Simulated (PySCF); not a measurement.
A mixed set of molecules.

All values: PBE0/pcSseg-1 (PySCF) at GFN2-xTB geometries, gas phase, one conformer each.

Question: Rank by the highest IAO charge on any atom, lowest value first.
A. `C1=C[SiH2][SiH2]C1`
B. `CC[Si](N)(N)O[SiH3]`
C. `C=C1CCC[C@@H]1F`
D. `C#C[Si@H](F)C#CC`

Answer: C (+0.170 e), A (+0.439 e), D (+1.252 e), B (+1.420 e).

Question: Rank by HOMO–LUMO gap, lowest first.
A. `F[C@H]1CC=CCC1`
B. `C=C1CCC[C@@H]1F`
C. `C1=C[SiH2][SiH2]C1`

Answer: B (7.18 eV), C (7.34 eV), A (7.74 eV).

Question: Rank by the lowest Hirshfeld charge on any atom, lowest value first.
A. `F[C@H]1CC=CCC1`
B. `N[Si](O[SiH3])(CC)N`
C. `C#C[Si@H](F)C#CC`
D. `C1=C[SiH2][SiH2]C1`

Answer: B (-0.333 e), C (-0.203 e), D (-0.158 e), A (-0.118 e).

All values together:

```csv
SMILES,formula,μ (D),HOMO (eV),LUMO (eV),lowest IAO charge (e),highest IAO charge (e),lowest Hirshfeld charge (e),highest Hirshfeld charge (e)
F[C@H]1CC=CCC1,C6H9F,1.70,-7.12,0.62,-0.339 (F),+0.185 (C),-0.118 (F),+0.068 (C)
C#C[Si@H](F)C#CC,C5H5FSi,2.88,-8.02,-0.87,-0.531 (F),+1.252 (Si),-0.203 (F),+0.467 (Si)
C1=C[SiH2][SiH2]C1,C3H8Si2,0.79,-7.55,-0.21,-0.537 (C),+0.439 (Si),-0.158 (C),+0.245 (Si)
CC[Si](N)(N)O[SiH3],C2H12N2OSi2,1.02,-7.17,0.47,-0.892 (O),+1.420 (Si),-0.333 (N),+0.486 (Si)
C=C1CCC[C@@H]1F,C6H9F,2.04,-7.31,-0.13,-0.329 (F),+0.170 (C),-0.123 (F),+0.063 (C)
```

Conformers: `[F:1][C@H:2]1[CH2:3][CH:4]=[CH:5][CH2:6][CH2:7]1` with F1–C2–C3–C4 81°, C2–C3–C4–C5 10°, C4–C5–C6–C7 20°, C5–C6–C7–C2 -49°; `[CH3:1][CH2:2][Si:3]([NH2:4])([NH2:5])[O:6][SiH3:7]` with C1–C2–Si3–N4 -179°, C2–Si3–N4–H 160° and -65°, C2–Si3–N5–H -49° and 176°, C2–Si3–O6–Si7 -40°; `[CH2:1]=[C:2]1[CH2:3][CH2:4][CH2:5][C@@H:6]1[F:7]` with C1–C2–C3–C4 168°, C2–C3–C4–C5 32°, C3–C4–C5–C6 -39°, C4–C5–C6–F7 152°.

Time and hardware: 5 timed runs behind this (PBE0/pcSseg-1 NMR shielding; inputs of 12 to 19 atoms) took 19 to 73 s of wall time each (median 38 s), on one thread of various Arm Neoverse processors. The hosts were shared with other jobs.
